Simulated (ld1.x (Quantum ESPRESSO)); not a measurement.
**uranium (U), PAW: configuration errors across variants**

```
Element                 : uranium (U)
Generator               : ld1.x (Quantum ESPRESSO) 7.5
Type                    : PAW
Functional              : PBE
Relativity              : scalar-relativistic
Frozen core             : [Xe] 4f14 5d10
Valence charge          : 14
Reference configuration : 5f3 6s2 6p6 6d0 7s0 7p0 (charge +3)
Partial waves           : 6s (bound): rcut 1.85, rcutus 2.15 bohr; 7s (bound, empty): rcut 1.85, rcutus 2.15 bohr; 6p (bound): rcut 2.60, rcutus 3.30 bohr; 7p (bound, empty): rcut 2.60, rcutus 3.30 bohr; 6d (bound, empty): rcut 2.85, rcutus 3.35 bohr; 6d channel at -1.15 Ry: rcut 2.85, rcutus 3.35 bohr; 5f (bound): rcut 1.30, rcutus 1.75 bohr; 5f channel at 0.6 Ry: rcut 1.30, rcutus 1.75 bohr
Local potential         : all-electron potential smoothed inside 1.35 bohr (lloc = -2)
Core correction         : Bessel-smoothed model core, default radius (core density twice the valence density)
Augmentation charge     : BESSEL, radius 1.15 bohr
```

All-electron excitation energies from the reference (eV): (1) 5f3 6s2 6p6 6d1 7s2 7p0 -36.900; (2) 5f3 6s2 6p6 6d1 7s1 7p0 -30.194; (3) 5f3 6s2 6p6 6d1 7s0 7p0 -18.146.

A true bound ghost makes a file unfit for plane-wave use even where its test errors are small: the radial tests pick states by their node count and pass the ghost by.

Errors AE − PS in meV (a dash: test not solved or not reliable):

```tsv
change	(1)	(2)	(3)	bound ghosts
base	+82	+51	+16	none
local potential all-electron potential smoothed inside 1.30 bohr (lloc = -2)	–	–	–	s
local potential all-electron potential smoothed inside 1.56 bohr (lloc = -2)	+73	+45	+14	none
local potential all-electron potential smoothed inside 2.02 bohr (lloc = -2)	+77	+47	+14	none
local potential all-electron potential smoothed inside 2.20 bohr (lloc = -2)	+77	+47	+14	none
local potential all-electron potential smoothed inside 2.92 bohr (lloc = -2)	+55	+34	+9.5	none
local potential all-electron potential smoothed inside 3.32 bohr (lloc = -2)	+57	+35	+9.8	none
local potential all-electron potential smoothed inside 3.50 bohr (lloc = -2)	+56	+35	+9.9	none
local potential all-electron potential smoothed inside 3.78 bohr (lloc = -2)	+53	+34	+9.9	none
```

Task: Give the same row for: local potential all-electron potential smoothed inside 2.64 bohr (lloc = -2).

Result: +57, +33, +9.2; bound ghosts: none.

Time and hardware: 10 timed runs behind this took 1.4 to 2.9 s of wall time each (median 2.2 s), on one thread (processor not recorded).
